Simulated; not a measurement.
(MeBe-mu-F)2 (C2H6Be2F2). The state is a singlet with charge 0. Geometry r2SCAN-D4/def2-SVP.

```xyz
12

Be   -0.464    0.957   -0.419
C    -1.099    2.375   -1.056
F    -0.801   -0.600   -0.515
Be    0.425   -0.966    0.438
C     1.097   -2.376    1.055
F     0.760    0.591    0.538
H    -2.113    2.246   -1.473
H    -0.473    2.774   -1.875
H    -1.158    3.184   -0.305
H     1.977   -2.701    0.469
H     1.455   -2.256    2.093
H     0.393   -3.227    1.051
```

(1) Estimate the orbital energies around the gap (eV) with HF/6-31G, PBE-D4/def2-TZVP, r2SCAN-D4/def2-TZVP, BHLYP-D4/def2-TZVP, ωB97M-V/def2-TZVP.

## Answers

(1) 
| orbital | HF/6-31G | PBE-D4/def2-TZVP | r2SCAN-D4/def2-TZVP | BHLYP-D4/def2-TZVP | ωB97M-V/def2-TZVP |
| --- | --- | --- | --- | --- | --- |
| HOMO−13 | -24.72 | -16.29 | -17.19 | -20.77 | -21.26 |
| HOMO−12 | -24.70 | -16.28 | -17.18 | -20.75 | -21.24 |
| HOMO−11 | -21.01 | -12.97 | -13.51 | -17.47 | -17.95 |
| HOMO−10 | -19.99 | -12.39 | -12.89 | -16.61 | -17.18 |
| HOMO−9 | -19.48 | -12.14 | -12.62 | -16.27 | -16.82 |
| HOMO−8 | -19.19 | -11.49 | -12.01 | -15.71 | -16.27 |
| HOMO−7 | -18.13 | -10.45 | -10.98 | -14.66 | -15.16 |
| HOMO−6 | -17.63 | -10.22 | -10.71 | -14.40 | -14.87 |
| HOMO−5 | -14.22 | -9.14 | -9.49 | -12.03 | -13.01 |
| HOMO−4 | -14.18 | -9.12 | -9.48 | -11.99 | -12.98 |
| HOMO−3 | -14.15 | -9.08 | -9.44 | -11.96 | -12.94 |
| HOMO−2 | -14.15 | -9.06 | -9.41 | -11.96 | -12.93 |
| HOMO−1 | -11.98 | -7.22 | -7.49 | -9.92 | -10.99 |
| HOMO | -11.73 | -6.99 | -7.27 | -9.68 | -10.71 |
| LUMO | 3.65 | -0.86 | -0.27 | 0.18 | 0.59 |
| LUMO+1 | 4.33 | -0.42 | 0.06 | 0.98 | 1.30 |
| LUMO+2 | 4.44 | 0.10 | 0.64 | 1.08 | 1.82 |
| LUMO+3 | 5.62 | 0.15 | 0.84 | 1.89 | 2.71 |
| LUMO+4 | 5.84 | 0.80 | 1.46 | 2.24 | 2.93 |
| LUMO+5 | 7.38 | 1.83 | 2.68 | 3.24 | 4.00 |

Timing: 5 timed runs behind this (inputs of 12 atoms) took 0.3 to 7.5 s of wall time each (median 2.4 s), on 4 threads of Arm Neoverse V1. Among them: PBE-D4/def2-TZVP single point, 1.7 s; BHLYP-D4/def2-TZVP single point, 2.4 s; r2SCAN-D4/def2-TZVP single point, 3.7 s; wB97M-V/def2-TZVP single point, 7.5 s. Launch command: `dft run in.yaml --threads 4 --pin off --events-out ev --progress --plain --max-ram 3916MiB`. This isn't a like-for-like benchmark. The hosts were shared with other jobs. The program was a development build.
